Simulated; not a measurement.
Species: Md3+. Configuration: [Rn] 5f12.

Calculated with a radial shooting solver on a logarithmic mesh with Libxc functionals: scalar-relativistic Kohn-Sham, LDA (Slater exchange, Perdew-Wang correlation), spin-unpolarised, spherical densities, finite nucleus; Fermi nuclear charge, rms radius 5.89 fm (estimated from 0.836 A^(1/3) + 0.57 fm).

Energy parts (eV):
total: -968443.56
kinetic: 1189433.94
electron-nucleus: -2496002.86
Hartree: 352903.07
exchange-correlation: -14777.70

Orbitals (lengths in bohr, moments of r in powers of bohr; <r^-3> diverges for s and p1/2):
| orbital | occ. | eigenvalue (eV) | <r^-3> |
|---|---|---|---|
| 1s | 2 | -146136.2 | - |
| 2s | 2 | -28381.89 | - |
| 2p | 6 | -22724.05 | 71400 |
| 3s | 2 | -7394.650 | - |
| 3p | 6 | -5856.797 | 17970 |
| 3d | 10 | -4708.254 | 1816 |
| 4s | 2 | -2002.452 | - |
| 4p | 6 | -1502.020 | 4964 |
| 4d | 10 | -1064.691 | 465.4 |
| 4f | 14 | -624.9184 | 107.7 |
| 5s | 2 | -485.6150 | - |
| 5p | 6 | -323.8700 | 1303 |
| 5d | 10 | -173.0390 | 102.9 |
| 5f | 12 | -36.0677 | 12.98 |
| 6s | 2 | -92.0462 | - |
| 6p | 6 | -54.2244 | 202.3 |

The highest occupied level is 5f at -36.068 eV. For comparison, the ionisation energy in NIST's Atomic Spectra Database is 40.0 eV (semi-empirical). In exact Kohn-Sham theory the highest level is minus the ionisation energy, but local and semilocal functionals leave it too shallow, through self-interaction and a potential that decays too fast; potentials with the right tail come closer.

Beside tabulated values, note that spin-unpolarised runs miss the spin-polarisation part of the exchange energy of open shells, and scalar-relativistic runs lack spin-orbit coupling.

Run time: the calculation behind this took 0.19 s (wall time) on one thread (processor not recorded).
